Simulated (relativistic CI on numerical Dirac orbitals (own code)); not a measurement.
Electric-dipole transitions in At XXXVIII

These numbers are calculated, not measured: Dirac-Coulomb-Breit CI, orbitals from a KLI potential per configuration, QED by a radiative potential, unscaled Slater integrals (own radial code, finite nucleus).

Configuration list (outside the closed core [Ar] 3d10): 4s²4p⁶4d¹⁰4f², 4s²4p⁶4d⁹4f³, 4s²4p⁶4d¹⁰4f5s, 4s²4p⁵4d¹⁰4f³, 4s²4p⁶4d¹⁰4f5p, 4s²4p⁶4d¹⁰5s², 4s4p⁶4d¹⁰4f³, 4s²4p⁶4d¹⁰5s5p, 4s²4p⁶4d¹⁰4f5d, 4s²4p⁶4d⁹4f²5s, 4s²4p⁶4d¹⁰5p², 4s²4p⁶4d¹⁰5s5d, 4s²4p⁶4d¹⁰4f5f, 4s²4p⁶4d⁹4f²5p, 4s²4p⁶4d¹⁰5p5d, 4s²4p⁶4d¹⁰4f5g, 4s²4p⁶4d¹⁰4f6s, 4s²4p⁶4d¹⁰5d², 4s²4p⁶4d¹⁰4f6p, 4s²4p⁵4d¹⁰4f²5s, 4s²4p⁶4d¹⁰4f6d, 4s²4p⁶4d¹⁰4f6g, 4s²4p⁶4d¹⁰4f7s, 4s4p⁶4d¹⁰4f5s², 4s4p⁶4d¹⁰4f5p². Double excitations out of closed p, d and f shells are left out; levels of such configurations are missing from the list, as are those of other unlisted configurations, and high levels can miss mixing partners.

```csv
λ vac (nm),Lower,Upper,A (s⁻¹),gf,Branching (%)
3.5188,4s²4p⁶4d¹⁰4f² ³F2 [2],4s²4p⁶4d⁹4f³ ³D°1 [391],6.71e+12,3.73e+00,66.5
3.5383,4s²4p⁶4d¹⁰4f² ³F3 [5],4s²4p⁶4d⁹4f³ ³D°2 [399],4.01e+12,3.77e+00,46.8
3.5529,4s²4p⁶4d¹⁰4f² ³F3 [5],4s²4p⁶4d⁹4f³ ³P°2 [397],2.29e+12,2.17e+00,30.8
3.5557,4s²4p⁶4d¹⁰4f² ¹G4 [4],4s²4p⁶4d⁹4f³ ¹F°3 [396],5.16e+12,6.84e+00,59.9
3.5582,4s²4p⁶4d¹⁰4f² ³H4 [1],4s²4p⁶4d⁹4f³ ³G°3 [384],2.30e+12,3.06e+00,40.2
3.5717,4s²4p⁶4d¹⁰4f² ³H4 [1],4s²4p⁶4d⁹4f³ ³G°3 [382],5.65e+12,7.56e+00,81.7
3.5748,4s²4p⁶4d¹⁰4f² ¹G4 [4],4s²4p⁶4d⁹4f³ ³D°3 [393],2.63e+12,3.53e+00,37.4
3.5792,4s²4p⁶4d¹⁰4f² ³H5 [3],4s²4p⁶4d⁹4f³ ³G°4 [389],8.53e+12,1.47e+01,89.9
3.5877,4s²4p⁶4d¹⁰4f² ³H6 [7],4s²4p⁶4d⁹4f³ ³G°5 [398],8.98e+12,1.91e+01,95.5
3.6030,4s²4p⁶4d¹⁰4f² ³F3 [5],4s²4p⁶4d⁹4f³ ³G°4 [389],8.39e+11,1.47e+00,8.8
3.6098,4s²4p⁶4d¹⁰4f² ³F2 [2],4s²4p⁶4d⁹4f³ ³G°3 [382],8.56e+11,1.17e+00,12.4
3.6173,4s²4p⁶4d¹⁰4f² ¹I6 [11],4s²4p⁶4d⁹4f³ ¹I°6 [400],8.55e+12,2.18e+01,93.9
3.6233,4s²4p⁶4d¹⁰4f² ³P0 [6],4s²4p⁶4d⁹4f³ ³D°1 [391],2.79e+12,1.65e+00,27.6
3.6289,4s²4p⁶4d¹⁰4f² ³H6 [7],4s²4p⁶4d⁹4f³ ³H°6 [390],7.88e+12,2.02e+01,93.6
3.6320,4s²4p⁶4d¹⁰4f² ³H5 [3],4s²4p⁶4d⁹4f³ ³H°5 [387],2.43e+12,5.28e+00,39.4
3.6386,4s²4p⁶4d¹⁰4f² ³H5 [3],4s²4p⁶4d⁹4f³ ³H°5 [386],4.99e+12,1.09e+01,71.2
3.6525,4s²4p⁶4d¹⁰4f² ³H4 [1],4s²4p⁶4d⁹4f³ ³H°4 [371],6.80e+12,1.22e+01,96.1
3.6641,4s²4p⁶4d¹⁰4f² ³H4 [1],4s²4p⁶4d⁹4f³ ³H°4 [370],8.35e+11,1.51e+00,98.6
3.6722,4s²4p⁶4d¹⁰4f² ³F3 [5],4s²4p⁶4d⁹4f³ ³G°3 [384],1.40e+12,1.98e+00,24.4
3.6808,4s²4p⁶4d¹⁰4f² ¹G4 [4],4s²4p⁶4d⁹4f³ ³F°4 [383],4.59e+12,8.40e+00,83.1
3.6864,4s²4p⁶4d¹⁰4f² ³F4 [10],4s²4p⁶4d⁹4f³ ³F°4 [392],6.81e+12,1.25e+01,96.8
3.6889,4s²4p⁶4d¹⁰4f² ³F2 [2],4s²4p⁶4d⁹4f³ ³D°1 [372],2.48e+12,1.52e+00,45.5
3.6970,4s²4p⁶4d¹⁰4f² ¹G4 [4],4s²4p⁶4d⁹4f³ ¹G°4 [378],1.28e+12,2.35e+00,75.9
3.6977,4s²4p⁶4d¹⁰4f² ³P2 [8],4s²4p⁶4d⁹4f³ ³P°2 [388],2.51e+12,2.57e+00,41.7
3.7018,4s²4p⁶4d¹⁰4f² ³P2 [12],4s²4p⁶4d⁹4f³ ³D°2 [399],2.87e+12,2.94e+00,33.4
3.7177,4s²4p⁶4d¹⁰4f² ³P2 [12],4s²4p⁶4d⁹4f³ ³P°2 [397],3.16e+12,3.28e+00,42.6
3.7274,4s²4p⁶4d¹⁰4f² ³F3 [5],4s²4p⁶4d⁹4f³ ³D°2 [376],1.75e+12,1.82e+00,32.2
3.7286,4s²4p⁶4d¹⁰4f² ³P1 [9],4s²4p⁶4d⁹4f³ ³P°2 [388],2.63e+12,2.74e+00,43.6
3.7326,4s²4p⁶4d¹⁰4f² ³P2 [8],4s²4p⁶4d⁹4f³ ³G°3 [384],1.51e+12,2.20e+00,26.2
3.7439,4s²4p⁶4d¹⁰4f² ³P2 [12],4s²4p⁶4d⁹4f³ ³D°3 [393],2.49e+12,3.66e+00,35.4
3.7553,4s²4p⁶4d¹⁰4f² ³F3 [5],4s²4p⁶4d⁹4f³ ³F°3 [373],3.71e+12,5.50e+00,66.5
3.7589,4s²4p⁶4d¹⁰4f² ³F4 [10],4s²4p⁶4d⁹4f³ ³H°5 [387],3.50e+12,8.14e+00,56.8
3.7624,4s²4p⁶4d¹⁰4f² ³F2 [2],4s²4p⁶4d⁹4f³ ³F°2 [361],5.80e+12,6.16e+00,98.5
3.7661,4s²4p⁶4d¹⁰4f² ³F4 [10],4s²4p⁶4d⁹4f³ ³H°5 [386],1.36e+12,3.19e+00,19.5
3.7897,4s²4p⁶4d¹⁰4f² ³P2 [8],4s²4p⁶4d⁹4f³ ³D°2 [376],2.99e+12,3.22e+00,55.0
3.7903,4s²4p⁶4d¹⁰4f² ¹G4 [4],4s²4p⁶4d⁹4f³ ³G°4 [369],8.25e+11,1.60e+00,20.9
3.7925,4s²4p⁶4d¹⁰4f² ³F3 [5],4s²4p⁶4d⁹4f³ ³G°4 [369],2.86e+12,5.55e+00,72.5
3.8011,4s²4p⁶4d¹⁰4f² ³F2 [2],4s²4p⁶4d⁹4f³ ³G°3 [355],2.92e+12,4.42e+00,86.9
3.8040,4s²4p⁶4d¹⁰4f² ³P0 [6],4s²4p⁶4d⁹4f³ ³D°1 [372],2.87e+12,1.87e+00,52.6
3.8161,4s²4p⁶4d¹⁰4f² ¹G4 [4],4s²4p⁶4d⁹4f³ ¹H°5 [367],3.21e+12,7.72e+00,84.6
3.8239,4s²4p⁶4d¹⁰4f² ¹I6 [11],4s²4p⁶4d⁹4f³ ³I°7 [377],3.54e+12,1.17e+01,90.2
3.8706,4s²4p⁶4d¹⁰4f² ³H6 [7],4s²4p⁶4d⁹4f³ ¹K°7 [365],3.16e+12,1.06e+01,95.3
3.8763,4s²4p⁶4d¹⁰4f² ³H5 [3],4s²4p⁶4d⁹4f³ ³I°6 [349],2.94e+12,8.62e+00,98.0
3.9585,4s²4p⁶4d¹⁰4f² ³H4 [1],4s²4p⁶4d⁹4f³ ³I°5 [292],1.94e+12,5.02e+00,98.6
3.9840,4s²4p⁶4d¹⁰4f² ³H4 [1],4s²4p⁶4d⁹4f³ ³I°5 [282],5.92e+11,1.55e+00,97.6
```

Terms are leading LS components. Brackets give the number of a level in order of energy, since labels repeat. The list gives strong lines, with weight on those to low levels, without lines whose two gauges differ by over a factor of 2.5, among the lowest 400 of 1958 levels, so that lines to higher ones, which can be the strongest, are missing. Levels whose partners in the same complex of configurations lie outside the list can be far off, and so can their lines. Rates are taken at the computed energies, electric ones in the length gauge.

At this charge energies of transitions that change n are usually good to better than 1 %, and those within a shell (Δn = 0) to a few per cent. Terms inside the open d or f shell come out 10 to 20 % too wide with unscaled integrals.

LS names give the leading component of a level, which can be under half, so a name can repeat, a term be missing and a line seem to break the LS rules.

Run time: the run behind this took 2.7 s on one thread of Arm Neoverse V2. The host was shared, so the time is rough.
